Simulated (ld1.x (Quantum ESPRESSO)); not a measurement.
Transferability test, PAW potential for ytterbium

- Element: Yb (Z = 70)
- Generator: ld1.x (Quantum ESPRESSO) 7.5
- Type: PAW
- Functional: PBE
- Relativity: scalar-relativistic
- Frozen core: [Kr] 4d10
- Valence charge: 24
- Reference configuration: 4f14 5s2 5p6 5d0 6s0.5 6p0 (charge +1.5)
- Partial waves: 5s (bound): rcut 1.55, rcutus 1.65 bohr; 6s (bound): rcut 1.55, rcutus 1.65 bohr; 5p (bound): rcut 2.15, rcutus 3.00 bohr; 6p (bound, empty): rcut 2.15, rcutus 3.00 bohr; 5d (bound, empty): rcut 3.05, rcutus 3.30 bohr; 5d channel at -0.3 Ry: rcut 3.05, rcutus 3.30 bohr; 4f (bound): rcut 0.80, rcutus 1.10 bohr; 4f channel at 0.75 Ry: rcut 0.80, rcutus 1.10 bohr
- Local potential: all-electron potential smoothed inside 0.85 bohr (lloc = -1)
- Core correction: a·sin(br)/r model core, default radius (core density twice the valence density)
- Augmentation charge: PSQ, inside the norm-conserving radii

Energies are relative to the spin-unpolarised reference configuration 4f14 5s2 5p6 5d0 6s0.5 6p0; without spin polarisation the order of configurations can differ from experiment. Not all tests gave a result: test run stopped at test 4 of 7 (negative rho).

Its overlap operator is not positive definite in a basis up to 400 Ry (lowest eigenvalue s -0.02), so the file is unfit for use: the generalised eigenproblem breaks down once the basis is large enough, and its test numbers describe a broken file.

```csv
valence configuration,charge,ΔE all-electron (eV),error AE − PS (meV)
4f14 5s2 5p6 5d0 6s2 6p0,0,-11.896,+5.8
4f14 5s2 5p6 5d0 6s1 6p0,+1,-5.364,+2.4
4f14 5s2 5p6 5d0 6s0 6p0,+2,6.881,-3.1
```

Levels in the configuration 4f14 5s2 5p6 5d0 6s1 6p0:

```tsv
level	all-electron (eV)	pseudo (eV)
4f	-9.741	-9.746
5s	-61.731	-61.731
5p	-34.216	-34.215
6s	-9.274	-9.274
```

Note: ghost states, extra bound levels that the all-electron valence spectrum of the same l lacks: p at -68.1 eV, d at -18.1 eV (s not tested). A true bound ghost makes a file unfit for plane-wave use.

Timing: the run behind this took 2.6 s on one thread (processor not recorded).
